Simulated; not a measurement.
Isoelectronic series with 50 electrons, all held in the configuration [Kr] 4d10 5s2 5p2, which need not be the ground one along the series. Calculated with a radial shooting solver on a logarithmic mesh with Libxc functionals: scalar-relativistic Kohn-Sham, PBE, spin-polarised, spherical densities, finite nucleus; open shells are filled with parallel spins first (spin-orbit coupling, left out, can overturn this in heavy ions); Fermi nuclear charge, rms radius of each element as measured or else 0.836 A^(1/3) + 0.57 fm. Total energies (hartree) and orbital eigenvalues (eV) (* marks an orbital that is empty in some or all of the ions):

ion	E (hartree)	5p down*	5p up	5s down	5s up	4d down
Sn	-6177.06463	-2.8608	-4.1570	-9.7772	-10.9704	-25.5884
Ce8+	-8844.5393	-114.0765	-116.8770	-135.4184	-138.1323	-220.3931
Dy16+	-12065.8985	-309.7477	-313.6136	-348.3511	-352.1361	-539.9542
W24+	-15873.1140	-582.8344	-587.6875	-644.3133	-649.0773	-974.6031
Pb32+	-20309.7144	-933.0334	-938.8450	-1026.172	-1031.869	-1522.699
Th40+	-25433.5000	-1361.598	-1368.355	-1499.609	-1506.200	-2184.290
Cf48+	-31324.8583	-1870.593	-1878.289	-2073.248	-2080.686	-2960.124
Sg56+	-38093.5603	-2462.709	-2471.338	-2759.448	-2767.663	-3851.353
Fl64+	-45898.7064	-3141.208	-3150.768	-3576.202	-3585.080	-4859.370

Time and hardware: 9 timed runs behind this took 0.27 to 0.3 s of wall time each (median 0.28 s), on one thread (processor not recorded).
